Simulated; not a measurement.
The multiplicity was assumed; other spin states weren't computed. def2 core potentials replace the inner electrons of Zr.

B3LYP has the VWN-RPA correlation part, as in Gaussian. 

Zr2O4 started as a ring (charge 0, multiplicity 1)

Computed with B3LYP-D3(BJ)/def2-TZVP // PBE-D3(BJ)/def2-SVP.

The HOMO comes out as -7.27 eV and the dipole moment is 0.00 D. The LUMO is -2.81 eV. The HOMO–LUMO gap comes out as 4.46 eV and the vertical ionisation energy (Delta-SCF) is 9.27 eV. The adiabatic ionisation energy (no zero-point term) comes out as 9.14 eV and the hole reorganisation energy (four-point) comes out as 0.418 eV. The vertical electron affinity (Delta-SCF) is 1.48 eV, the adiabatic electron affinity (no zero-point term) is 1.56 eV and the electron reorganisation energy (four-point) is 0.155 eV. The total energy is -10761.21 eV.

Bonds (Å): Zr1–Zr2 2.997, Zr1–O3 1.989, Zr1–O4 1.989, Zr1–O5 1.777, Zr2–O3 1.989, Zr2–O4 1.989, Zr2–O6 1.777. Angles (°): Zr2–Zr1–O3 41.1, Zr2–Zr1–O4 41.1, Zr2–Zr1–O5 115.2, O3–Zr1–O4 82.2, O3–Zr1–O5 108.7, O4–Zr1–O5 108.7, Zr1–Zr2–O3 41.1, Zr1–Zr2–O4 41.1, Zr1–Zr2–O6 115.2, O3–Zr2–O4 82.2, O3–Zr2–O6 108.7, O4–Zr2–O6 108.7, Zr1–O3–Zr2 97.8, Zr1–O4–Zr2 97.8.
